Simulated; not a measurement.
A set of 12 reactions (group exchange), with CCSD(T)/CBS values in kJ/mol:

| reaction | ΔE |
| --- | --- |
| `O[SiH2]C#C[SiH3]` + `[OH][GeH2][SiH3]` → `[OH][GeH]([SiH3])[SiH3]` + `C#C[SiH2]O` | 16.6 |
| `[CH3][GaH][N]=C=O` + `CF` → `[CH3][GaH][CH2]F` + `N=C=O` | 126.2 |
| `O=C[SiH2]F` + `C=C[SiH2][AlH2]` → `O=C[SiH2][SiH2][AlH2]` + `C=CF` | 183.4 |
| `F[CH]([SiH3])[GaH2]` + `B1CO1` → `[GaH2][CH]1BO1` + `FC[SiH3]` | -10.0 |
| `[Cl][GaH][GeH3]` + `FC(Cl)(Cl)I` → `[F][Ga]([Cl])[GeH3]` + `ClC(Cl)I` | -186.1 |
| `C[SiH](N)Br` + `CF` → `N[SiH](Br)CF` + CH₄ | 19.4 |
| `[BH2][AlH][OH]` + `O/C=C\F` → `[OH][AlH]/[CH]=C/F` + `BO` | -274.0 |
| `[CH3][SnH3]` + `N=C=CCF` → `F[CH2][SnH3]` + `CC=C=N` | 27.3 |
| `[NH2][AlH][BH]F` + `COC` → `COCBF` + `[NH2][AlH2]` | -38.9 |
| `[SiH3][O][Al]([SH])[Cl]` + `[AlH2][BH]O[SiH3]` → `[AlH2][B]([SiH3])O[SiH3]` + `[OH][Al]([SH])[Cl]` | 121.7 |
| `C[CH2][In]([OH])[OH]` + `CC(=O)F` → `[OH][In]([OH])[F]` + `CCC(C)=O` | -50.5 |
| `N[SiH2]S[SiH3]` + `C=CSC` → `C=C([SiH3])SC` + `N[SiH2]S` | 61.9 |

Computed with an electronic-structure code on PBE0-D4/def2-TZVP structures; ΔE is electronic, products minus reactants. CCSD(T)/CBS is the MP2 limit (def2-TZVPP, def2-QZVPP) plus CCSD(T) − MP2 in def2-TZVPP, frozen cores. This one scheme is used for every species. Double bonds are as drawn, so ΔE can hold a change between cis and trans. DFT in def2-TZVPP. B3LYP here is the variant with VWN-RPA as its local correlation; programs differ in this. Elements past krypton have def2 core potentials. For Br, Ga, Ge, I, In, Sn outer-core shells are correlated without core-valence functions, which leaves a few kJ/mol of doubt a bond. Scalar relativity is left out up to krypton. Each species was taken in one conformer, which may not be the lowest.

Task: Give the mean, mean absolute and largest difference (level minus CCSD(T)/CBS, kJ/mol) for: PBE-D4, PBE0-D4, ωB97M-V, r2SCAN, B3LYP, HF/def2-TZVPP, MP2/def2-TZVPP, SCS-MP2/def2-TZVPP, CCSD(T)/def2-TZVPP, HF/def2-QZVPP, SCS-MP2/def2-QZVPP, HF/CBS(def2), MP2/CBS(def2), CCSD/CBS(def2). (Estimate.)

Result: the program gave:
```tsv
level	mean	mean absolute	largest
PBE-D4	-4.7	13.2	-42.2
PBE0-D4	-2.1	8.4	-29.7
ωB97M-V	-0.4	3.8	11.6
r2SCAN	-1.7	6.2	-22.9
B3LYP	0.9	4.8	-12.6
HF/def2-TZVPP	8.2	12.5	49.0
MP2/def2-TZVPP	0.9	6.7	-16.0
SCS-MP2/def2-TZVPP	2.5	6.4	16.4
CCSD(T)/def2-TZVPP	0.2	1.9	5.4
HF/def2-QZVPP	8.5	13.4	51.7
SCS-MP2/def2-QZVPP	2.4	6.4	16.8
HF/CBS(def2)	8.5	13.5	52.1
MP2/CBS(def2)	0.7	5.8	-15.2
CCSD/CBS(def2)	1.3	2.0	7.6
```

The largest T1 diagnostic in the set is 0.018, for `N=C=O` (customary mark 0.02).

CCSD(T)/CBS is a level of theory with its own doubt, and the functionals carry their triple-zeta basis error, so these figures describe this set and don't rank the functionals.

Wall times of runs on species here (4 to 13 atoms): PBE-D4/def2-TZVPP single point (47 runs), 0.3 to 4.6 s each on 2 to 4 threads; B97M-V/def2-TZVPP single point (41 runs), 1 to 17 s each on 2 to 4 threads; wB97M-V/def2-TZVPP single point (47 runs), 0.9 to 22 s each on 2 to 4 threads; PBE0-D4/def2-TZVP relaxation (47 runs), 0.85 s to 2.9 min each on 2 to 4 threads; CCSD(T)/def2-QZVPP single point (5 runs), 4.8 to 77 s each on 2 threads; PBE0-D4/def2-TZVP vibrational analysis (41 runs), 1.7 s to 4.1 min each on 2 to 4 threads. They ran on various AMD EPYC, Arm Neoverse and Intel Xeon processors (where recorded). Some hosts were shared, and the program was a development build.
